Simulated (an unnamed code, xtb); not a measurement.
**Two isomers of C3H12B2N2**

We compare I, `BN(BN)C(C)C`, a singlet, with II, `BNB(N)C(C)C`, a singlet. Both are isolated molecules in the gas phase, relaxed with PBE-D3(BJ)/def2-SVP; each stands in its lowest conformer found.

I (Å):

```json
{"atom": "C", "x (Å)": "-0.5082", "y (Å)": "0.5374", "z (Å)": "1.0978"}
{"atom": "C", "x (Å)": "1.0101", "y (Å)": "0.7274", "z (Å)": "1.0123"}
{"atom": "C", "x (Å)": "-0.9749", "y (Å)": "0.2116", "z (Å)": "2.5207"}
{"atom": "B", "x (Å)": "-1.8704", "y (Å)": "-0.0772", "z (Å)": "-0.9084"}
{"atom": "B", "x (Å)": "-0.5147", "y (Å)": "-1.8607", "z (Å)": "0.2727"}
{"atom": "N", "x (Å)": "-0.9893", "y (Å)": "-0.4746", "z (Å)": "0.1182"}
{"atom": "N", "x (Å)": "-0.9004", "y (Å)": "-2.8977", "z (Å)": "-0.5870"}
{"atom": "H", "x (Å)": "-2.2302", "y (Å)": "1.0846", "z (Å)": "-0.9857"}
{"atom": "H", "x (Å)": "-2.2782", "y (Å)": "-0.8902", "z (Å)": "-1.7219"}
{"atom": "H", "x (Å)": "0.2471", "y (Å)": "-2.1345", "z (Å)": "1.1812"}
{"atom": "H", "x (Å)": "-1.5347", "y (Å)": "-2.7628", "z (Å)": "-1.3755"}
{"atom": "H", "x (Å)": "-0.5634", "y (Å)": "-3.8504", "z (Å)": "-0.4673"}
{"atom": "H", "x (Å)": "-0.9860", "y (Å)": "1.4923", "z (Å)": "0.7954"}
{"atom": "H", "x (Å)": "1.3162", "y (Å)": "0.9888", "z (Å)": "-0.0203"}
{"atom": "H", "x (Å)": "1.3371", "y (Å)": "1.5438", "z (Å)": "1.6874"}
{"atom": "H", "x (Å)": "1.5504", "y (Å)": "-0.1944", "z (Å)": "1.3083"}
{"atom": "H", "x (Å)": "-0.6802", "y (Å)": "1.0202", "z (Å)": "3.2196"}
{"atom": "H", "x (Å)": "-2.0775", "y (Å)": "0.1062", "z (Å)": "2.5584"}
{"atom": "H", "x (Å)": "-0.5262", "y (Å)": "-0.7337", "z (Å)": "2.8872"}
```

II (Å):

```csv
atom,x (Å),y (Å),z (Å)
C,0.0532,0.3943,0.7901
C,1.5616,0.1803,0.6117
C,-0.2917,0.6964,2.2632
B,-3.3206,-1.4965,-0.2317
B,-0.8501,-0.8063,0.2426
N,-2.3073,-0.6032,0.1595
N,-0.2946,-2.0377,-0.1428
H,-3.0288,-2.6351,-0.5646
H,-4.4842,-1.1359,-0.2376
H,-2.6162,0.3356,0.4294
H,0.7046,-2.2266,-0.1003
H,-0.8601,-2.8167,-0.4807
H,-0.2377,1.2915,0.1916
H,1.8340,0.0058,-0.4497
H,1.9154,-0.6958,1.1986
H,2.1487,1.0540,0.9656
H,0.2555,1.5876,2.6385
H,-1.3746,0.8847,2.4149
H,-0.0172,-0.1581,2.9177
```

Q: Which of the two would you expect CCSD(T)/def2-SVP + ΔMP2/def2-TZVPP electronic energies to favour?

A: Structure II; the calculation gives E(II) − E(I) = −11.9 kcal/mol.

The same difference at several levels:

```csv
level,geometry,E(II) − E(I) (kcal/mol),departure from the last row (kcal/mol),"job, with rough time for the two"
GFN2-xTB,GFN2-xTB,+6.3,+18.2,optimisation
HF/STO-3G,GFN2-xTB,−8.6,+3.3,"single point, 0.4 s"
r2SCAN-D4/def2-SVP,GFN2-xTB,−12.5,−0.6,"single point, 4.6 s"
PBE-D3(BJ)/def2-SVP,PBE-D3(BJ)/def2-SVP,−12.3,−0.4,"optimisation, 45 s"
HF/def2-SVP,PBE-D3(BJ)/def2-SVP,−13.5,−1.6,part of the CCSD(T) run
MP2/def2-SVP,PBE-D3(BJ)/def2-SVP,−11.6,+0.3,part of the CCSD(T) run
CCSD(T)/def2-SVP,PBE-D3(BJ)/def2-SVP,−11.0,+0.9,single point
CCSD(T)/def2-SVP + ΔMP2/def2-TZVPP,PBE-D3(BJ)/def2-SVP,−11.9,,"single point, 2.2 min"
```

As drawn, II has 1 C–B, 1 N–H in place of 1 C–N, 1 B–H.

GFN2-xTB puts the two in the other order. The largest departure from CCSD(T)/def2-SVP + ΔMP2/def2-TZVPP is that of GFN2-xTB, 18.2 kcal/mol. A small imaginary or near-zero mode remains, so no thermal terms are given. The last row adds to CCSD(T) the change of the MP2 difference between the two basis sets, here −0.9 kcal/mol.

The correlated steps freeze 7 core orbitals. Codes used: unnamed code, xtb 6.7.1; the last row on 4 threads of Arm Neoverse V1 on a shared host.

Wall-clock times with 19 atoms in the input: unnamed code (10 runs), 0.2 to 55 s each. They ran on 4 threads of Arm Neoverse V1. The times give a sense of scale. The machines were shared, and the unnamed code was a development build.
